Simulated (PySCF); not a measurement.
**NMR parameters of Cu(acnac)(C2Me2)**

Cu(acnac)(C2Me2), C9H14CuNO, point group C1.

Geometry:
| atom | x (Å) | y (Å) | z (Å) |
| --- | --- | --- | --- |
| Cu1 | -0.491 | -0.716 | 0.051 |
| O2 | 1.310 | -0.324 | -0.593 |
| C3 | 1.805 | 0.841 | -0.549 |
| C4 | 3.204 | 0.985 | -1.104 |
| C5 | 1.181 | 1.993 | -0.047 |
| C6 | -0.120 | 2.078 | 0.504 |
| C7 | -0.562 | 3.444 | 0.967 |
| N8 | -0.945 | 1.062 | 0.626 |
| H9 | 3.206 | 1.644 | -1.987 |
| H10 | 3.882 | 1.431 | -0.362 |
| H11 | 3.583 | -0.003 | -1.396 |
| H12 | 1.756 | 2.920 | -0.085 |
| H13 | 0.152 | 3.855 | 1.696 |
| H14 | -1.558 | 3.415 | 1.432 |
| H15 | -0.595 | 4.143 | 0.117 |
| H16 | -1.828 | 1.333 | 1.046 |
| C17 | -1.776 | -2.211 | 0.266 |
| C18 | -3.126 | -2.182 | 0.841 |
| C19 | -0.733 | -2.638 | -0.277 |
| C20 | 0.288 | -3.478 | -0.909 |
| H21 | -3.785 | -1.515 | 0.264 |
| H22 | -3.572 | -3.188 | 0.844 |
| H23 | -3.108 | -1.809 | 1.876 |
| H24 | 0.043 | -4.546 | -0.805 |
| H25 | 1.276 | -3.288 | -0.466 |
| H26 | 0.371 | -3.239 | -1.980 |

GIAO calculations in PySCF on the PBE0-D3(BJ)/def2-SVP structure: isolated species, non-relativistic, equivalent atoms averaged; basis pcSseg-1 (pcSseg-2 on Cu).

Q: Give the isotropic shieldings (ppm) with B3LYP, PBE, PBE0.

A: 
```
                  atoms                             environment  B3LYP    PBE   PBE0
                    Cu1                  Cu bonded to 2 C, N, O    -95   -284    -84
                     O2                  oxygen bonded to C, Cu   -9.5  -11.7   -3.5
                     N8             nitrogen bonded to C, Cu, H   67.6   69.3   73.6
                     C3                 carbon bonded to 2 C, O  -10.3   -1.5   -4.2
                     C6                 carbon bonded to 2 C, N    5.4   15.2   11.6
                     C5                 carbon bonded to 2 C, H   84.7   84.6   90.3
                C17/C19                carbon bonded to 2 C, Cu   86.0   84.0   91.3
                     C7                 carbon bonded to C, 3 H  147.2  148.0  152.8
                     C4                 carbon bonded to C, 3 H  149.1  150.0  154.5
                C18/C20                 carbon bonded to C, 3 H  169.4  169.6  174.6
                    H16  hydrogen on a nitrogen bonded to C, Cu  25.61  25.25  25.48
                    H12      hydrogen on a carbon bonded to 2 C  26.78  26.39  26.58
H21/H22/H23/H24/H25/H26        hydrogen on a carbon bonded to C  29.08  28.86  28.98
             H9/H10/H11        hydrogen on a carbon bonded to C  29.35  29.16  29.22
            H13/H14/H15        hydrogen on a carbon bonded to C  29.50  29.31  29.38
     HOMO–LUMO gap (eV)                                       –   4.95   3.34   5.36
```

Q: And the chemical shifts, against references computed in the same way?

A: 
| atoms | nucleus, reference | B3LYP | PBE | PBE0 |
| --- | --- | --- | --- | --- |
| O2 | $^{17}$O, H2O | 343.5 | 346.3 | 338.0 |
| N8 | $^{15}$N, NH3 | 196.0 | 195.8 | 192.0 |
| C3 | $^{13}$C, TMS | 189.6 | 181.6 | 188.6 |
| C6 | $^{13}$C, TMS | 173.8 | 164.8 | 172.8 |
| C5 | $^{13}$C, TMS | 94.5 | 95.4 | 94.1 |
| C17/C19 | $^{13}$C, TMS | 93.2 | 96.0 | 93.1 |
| C7 | $^{13}$C, TMS | 32.0 | 32.0 | 31.6 |
| C4 | $^{13}$C, TMS | 30.1 | 30.0 | 29.9 |
| C18/C20 | $^{13}$C, TMS | 9.8 | 10.5 | 9.8 |
| H16 | $^{1}$H, TMS | 5.77 | 5.94 | 5.78 |
| H12 | $^{1}$H, TMS | 4.61 | 4.81 | 4.69 |
| H21/H22/H23/H24/H25/H26 | $^{1}$H, TMS | 2.30 | 2.34 | 2.28 |
| H9/H10/H11 | $^{1}$H, TMS | 2.03 | 2.04 | 2.04 |
| H13/H14/H15 | $^{1}$H, TMS | 1.88 | 1.88 | 1.89 |

Q: Which part of the shielding of Cu1 depends on the functional?

A: Diamagnetic: B3LYP 2415, PBE 2414, PBE0 2415 ppm; paramagnetic: B3LYP -2510, PBE -2698, PBE0 -2499 ppm. The diamagnetic part, set mainly by inner electrons, hardly moves; the paramagnetic part goes with low-lying magnetically allowed excitations and carries the spread.

Unscaled 17O shifts of doubly bonded oxygen tend to come out too high, by tens of ppm or more. Experimental scales use liquid or dissolved standards, which lie at an offset from isolated NH3 (liquid NH3: subtract about 20 ppm) and H2O (liquid H2O: subtract about 36 ppm). Unscaled 15N shifts of sp2 nitrogen often come out too high even then, by a few to some tens of ppm.

Wall time of the runs with 26 atoms in the input: B3LYP/pcSseg-1 Cu:pcSseg-2 NMR shielding, 99 s; PBE0/pcSseg-1 Cu:pcSseg-2 NMR shielding, 2.1 min; PBE/pcSseg-1 Cu:pcSseg-2 NMR shielding, 2.9 min. They ran on 2 threads of AMD EPYC 7R43. The times give a sense of scale, and aren't a controlled comparison. The hosts were shared with other jobs.
